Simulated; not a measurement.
The cluster Si₅Te₃. The state is a singlet with charge 0. Geometry PBE-D4/def2-SVP, basis def2-TZVP.

```xyz
8

Si   -0.664   -0.587   -0.434
Si   -0.910   -0.920    1.903
Si    1.428   -1.562    1.494
Si   -1.310    1.825   -0.717
Si    1.063    1.350   -0.662
Te   -2.265    0.020   -2.298
Te    0.967    1.041    2.043
Te    1.691   -1.168   -1.329
```

| run | HOMO (eV) | LUMO (eV) |
| --- | --- | --- |
| A | -4.96 | -4.07 |
| B | -5.40 | -3.96 |
| C | -5.71 | -3.62 |
| D | -5.13 | -4.14 |

In the def2 sets Te takes a core potential; there is no spin–orbit coupling. Another isomer (singlet) lies 0.74 eV lower at PBE0-D4/def2-TZVP; other spin states weren't run for this one.

Question: The runs used PBE, PBE0, r2SCAN, r2SCANh. Estimate which is which.

Answer: A PBE (0 % exact exchange); B r2SCANh (10 % exact exchange); C PBE0 (25 % exact exchange); D r2SCAN (0 % exact exchange). Exact exchange lowers occupied and raises empty levels; among semilocal functionals meta-GGAs tend to open the gap a little, and such runs are hard to tell apart. The gap grows from 0.89 eV (PBE) to 2.09 eV (PBE0). The restricted singlet is unstable towards broken spin symmetry in Hartree–Fock (as tested in another run); at PBE-D4/def2-TZVP, r2SCANh-D4/def2-TZVP, PBE0-D4/def2-TZVP, r2SCAN-D4/def2-TZVP this wasn't settled.

Wall time of the runs with 8 atoms in the input: PBE-D4/def2-TZVP single point, 9.5 s; r2SCAN-D4/def2-TZVP single point, 18 s; r2SCANh-D4/def2-TZVP single point, 28 s; PBE0-D4/def2-TZVP single point, 32 s. They ran on 4 threads of Arm Neoverse V1. This isn't a like-for-like benchmark. The hosts were shared with other jobs. The program was a development build.
